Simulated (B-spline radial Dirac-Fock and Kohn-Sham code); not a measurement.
# Compton profile of Lr⁸¹⁺

System: Lr⁸¹⁺, [Ar] 3d4.

Input file task.json (cfg lists n, l and occupation; rrms is the nuclear radius in fm):

```json
{"items": [{
  "Z": 103,
  "q": 81,
  "cfg": [[1, 0, 2], [2, 0, 2], [2, 1, 6], [3, 0, 2], [3, 1, 6], [3, 2, 4]],
  "A": 266,
  "rrms": 5.9465,
  "do": ["scatter"],
  "s": [0.0, 0.05, 0.1, 0.15, 0.2, 0.25, 0.3, 0.35, 0.4, 0.45, 0.5, 0.6, 0.7, 0.8, 0.9, 1.0, 1.1, 1.2, 1.4, 1.6, 1.8, 2.0, 2.5, 3.0, 3.5, 4.0, 5.0, 6.0],
  "pz": [0, 0.1, 0.2, 0.3, 0.4, 0.5, 0.6, 0.8, 1.0, 1.2, 1.4, 1.6, 1.8, 2.0, 2.5, 3.0, 4.0, 5.0, 7.0, 10.0, 15.0, 20.0, 30.0, 40.0, 60.0, 100.0],
  "hv_scatter": [1000, 2000, 5000, 8047.8, 10000, 30000, 50000, 1000000]
}]}
```

Launch: `python xray_run.py task.json out`

Level of theory: the impulse approximation on Dirac-Fock orbitals of the configuration average with a finite nucleus; a B-spline atomic structure program. pz is in atomic units of momentum; subshell profiles are per electron, for a selection of subshells; open shells are spread over both j values by their weights.

```
 pz   J total   J 2p1/2   J 3p3/2   J 3d5/2
  0    0.4787    0.0104    0.0305    0.0203
  1    0.4776    0.0104    0.0305    0.0203
1.2    0.4772    0.0104    0.0305    0.0203
1.4    0.4766    0.0104    0.0305    0.0203
1.6    0.4760    0.0104    0.0305    0.0203
1.8    0.4752    0.0104    0.0305    0.0203
  2    0.4744    0.0104    0.0305    0.0203
2.5    0.4720    0.0104    0.0305    0.0203
  3    0.4690    0.0104    0.0304    0.0203
  4    0.4613    0.0104    0.0302    0.0203
  5    0.4514    0.0104    0.0299    0.0203
  7    0.4253    0.0104    0.0283    0.0203
 10    0.3731    0.0104    0.0238    0.0198
 15    0.2740    0.0101    0.0132    0.0173
 20    0.1925   0.00960   0.00538    0.0129
 30    0.1028   0.00781   0.00160   0.00493
 40   0.06026   0.00564   0.00149   0.00150
 60   0.02353   0.00246  0.000610  0.000144
100  0.006303  0.000464  5.90e-05  3.35e-06
```

J(0) = 0.4787. The 3p3/2 subshell gives the largest part, 26 %.

Mean momentum ⟨p⟩ by subshell (a.u.): 1s1/2 142, 2s1/2 50.4, 2p1/2 64.5, 2p3/2 47.7, 3s1/2 25.6, 3p1/2 30.2, 3p3/2 25.3, 3d3/2 30.1, 3d5/2 28.8.

Values without a named source are computed, but for edge energies of neutral atoms, which are taken from tables.
